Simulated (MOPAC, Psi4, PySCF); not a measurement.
Approach curve of the dimer BeF2 ··· C2H4 (SMILES [F][Be][F] and C=C). Monomers: optimised at B3LYP-D3(BJ) (def2-TZVP), held rigid. Orientation: lowest of the rigid-body minima from ten starts at GFN2-xTB. R is the distance of the centres of mass, along which the second monomer moves. The table gives interaction energies.

```json
[
 {"R / Å": "2.21", "A": "4.56", "B": "-2.74", "C": "-1.57"},
 {"R / Å": "2.44", "A": "-0.41", "B": "-6.24", "C": "-3.87"},
 {"R / Å": "2.64", "A": "-2.15", "B": "-6.86", "C": "-2.99"},
 {"R / Å": "2.81", "A": "-2.65", "B": "-6.50", "C": "-1.56"},
 {"R / Å": "3.01", "A": "-2.68", "B": "-5.62", "C": "0.12"},
 {"R / Å": "3.31", "A": "-2.25", "B": "-4.14", "C": "1.96"},
 {"R / Å": "3.61", "A": "-1.72", "B": "-2.94", "C": "2.83"},
 {"R / Å": "4.13", "A": "-1.01", "B": "-1.65", "C": "2.77"},
 {"R / Å": "4.86", "A": "-0.47", "B": "-0.68", "C": "1.67"},
 {"R / Å": "5.80", "A": "-0.20", "B": "-0.17", "C": "0.65"},
 {"R / Å": "7.13", "A": "-0.07", "B": "-0.05", "C": "0.15"}
]
```

Energies in kcal/mol.

Which curve belongs to which method? The methods are AM1, restricted, heats of formation run with MOPAC 23.2.5; PySCF 2.14.0 with restricted M06-2X/6-31G*, spherical d, no counterpoise correction; DF-SCS-MP2/aug-cc-pVTZ, frozen core, counterpoise-corrected in Psi4.

A is SCS-MP2/aug-cc-pVTZ; B is RKS-M06-2X/6-31G*; C is AM1.
